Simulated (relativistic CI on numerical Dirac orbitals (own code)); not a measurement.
Inner-shell lines of Es74+

These numbers are calculated, not measured: Dirac-Coulomb-Breit CI, KLI orbitals optimised for each configuration, model QED (radiative potential, 1s self-energy scaled to tabulated hydrogen-like ionisation energies), unscaled Slater integrals (own radial code, finite nucleus).

CI space (outside the closed core 2s2 2p6 3s2 3p6): 1s²3d⁷, 1s3d⁷4p. Levels of other configurations are missing.

The table holds the strongest lines. The upper levels have an inner-shell vacancy. Auger decay, open to those above the ionisation limit, is not computed, and radiative decays to configurations outside the model are missing too. Absolute energies can be off by a few tenths of a per cent, so close lines can change order. LS names give the leading component, which can be well under half, for lower levels too. Brackets number the levels in order of energy.

```
    λ (Å)                  Upper              Lower   A (s⁻¹)  gA (s⁻¹)
0.0897989   1s3d⁷4p ⁴G°11/2 [20]   1s²3d⁷ ⁴F9/2 [1]  2.36e+15  2.83e+16
0.0897932   1s3d⁷4p ²I°13/2 [38]  1s²3d⁷ ²H11/2 [7]  2.39e+15  3.34e+16
0.0897919   1s3d⁷4p ⁴G°11/2 [34]   1s²3d⁷ ⁴F9/2 [5]  2.28e+15  2.74e+16
0.0897911    1s3d⁷4p ⁴G°9/2 [32]   1s²3d⁷ ⁴F7/2 [4]  2.15e+15  2.15e+16
0.0897883   1s3d⁷4p ⁴G°11/2 [45]  1s²3d⁷ ²H11/2 [7]  1.92e+15  2.30e+16
0.0897849   1s3d⁷4p ²H°11/2 [93]  1s²3d⁷ ²H9/2 [15]  2.38e+15  2.86e+16
0.0894482   1s3d⁷4p ⁴G°11/2 [71]   1s²3d⁷ ⁴F9/2 [1]  4.99e+15  5.99e+16
0.0894477    1s3d⁷4p ²D°5/2 [79]   1s²3d⁷ ²P3/2 [2]  4.71e+15  2.82e+16
0.0894475    1s3d⁷4p ²F°7/2 [87]   1s²3d⁷ ²D5/2 [3]  5.32e+15  4.26e+16
0.0894474    1s3d⁷4p ⁴F°9/2 [72]   1s²3d⁷ ⁴F9/2 [1]  5.36e+15  5.36e+16
0.0894456    1s3d⁷4p ²D°5/2 [89]   1s²3d⁷ ²D5/2 [3]  4.30e+15  2.58e+16
0.0894448    1s3d⁷4p ²F°7/2 [74]   1s²3d⁷ ⁴F9/2 [1]  3.13e+15  2.50e+16
0.0894436   1s3d⁷4p ²G°9/2 [139]  1s²3d⁷ ²H11/2 [7]  2.56e+15  2.56e+16
0.0894408   1s3d⁷4p ⁴F°7/2 [118]   1s²3d⁷ ⁴F7/2 [4]  4.68e+15  3.74e+16
0.0894407   1s3d⁷4p ⁴D°7/2 [144]   1s²3d⁷ ⁴P5/2 [8]  3.72e+15  2.98e+16
0.0894403   1s3d⁷4p ⁴G°9/2 [120]   1s²3d⁷ ⁴F7/2 [4]  4.08e+15  4.08e+16
0.0894397  1s3d⁷4p ²I°13/2 [146]  1s²3d⁷ ²H11/2 [7]  4.79e+15  6.70e+16
0.0894395  1s3d⁷4p ⁴G°11/2 [127]   1s²3d⁷ ⁴F9/2 [5]  4.77e+15  5.72e+16
0.0894381   1s3d⁷4p ²G°9/2 [132]   1s²3d⁷ ⁴F9/2 [5]  3.31e+15  3.31e+16
0.0894379   1s3d⁷4p ²F°5/2 [181]  1s²3d⁷ ²D3/2 [12]  4.48e+15  2.69e+16
0.0894375   1s3d⁷4p ²G°7/2 [165]  1s²3d⁷ ²F7/2 [10]  3.03e+15  2.43e+16
0.0894372   1s3d⁷4p ²F°7/2 [170]  1s²3d⁷ ²F5/2 [11]  3.60e+15  2.88e+16
0.0894372   1s3d⁷4p ⁴P°5/2 [153]   1s²3d⁷ ⁴P5/2 [8]  4.02e+15  2.41e+16
0.0894371   1s3d⁷4p ²G°9/2 [166]  1s²3d⁷ ²F7/2 [10]  3.65e+15  3.65e+16
0.0894356   1s3d⁷4p ²G°7/2 [198]  1s²3d⁷ ²H9/2 [15]  2.61e+15  2.09e+16
0.0894355  1s3d⁷4p ²H°11/2 [157]  1s²3d⁷ ²H11/2 [7]  4.06e+15  4.88e+16
0.0894337   1s3d⁷4p ⁴F°5/2 [187]  1s²3d⁷ ⁴F5/2 [13]  4.57e+15  2.74e+16
0.0894325   1s3d⁷4p ²G°9/2 [211]  1s²3d⁷ ²G7/2 [16]  2.41e+15  2.41e+16
0.0894314   1s3d⁷4p ⁴D°7/2 [223]  1s²3d⁷ ²D5/2 [18]  3.68e+15  2.95e+16
0.0894305  1s3d⁷4p ²I°11/2 [208]  1s²3d⁷ ²H9/2 [15]  4.73e+15  5.68e+16
0.0894301   1s3d⁷4p ⁴G°7/2 [195]  1s²3d⁷ ⁴F5/2 [13]  3.39e+15  2.71e+16
0.0894297   1s3d⁷4p ²G°7/2 [214]  1s²3d⁷ ²G7/2 [16]  3.74e+15  2.99e+16
 0.089428   1s3d⁷4p ²H°9/2 [217]  1s²3d⁷ ²G7/2 [16]  2.16e+15  2.16e+16
0.0894272   1s3d⁷4p ²D°5/2 [225]  1s²3d⁷ ²D5/2 [18]  4.34e+15  2.61e+16
0.0894211   1s3d⁷4p ²F°5/2 [232]  1s²3d⁷ ²D3/2 [19]  4.71e+15  2.83e+16
```

The calculation behind this needed 0.37 s (wall time) on one thread (processor not recorded).
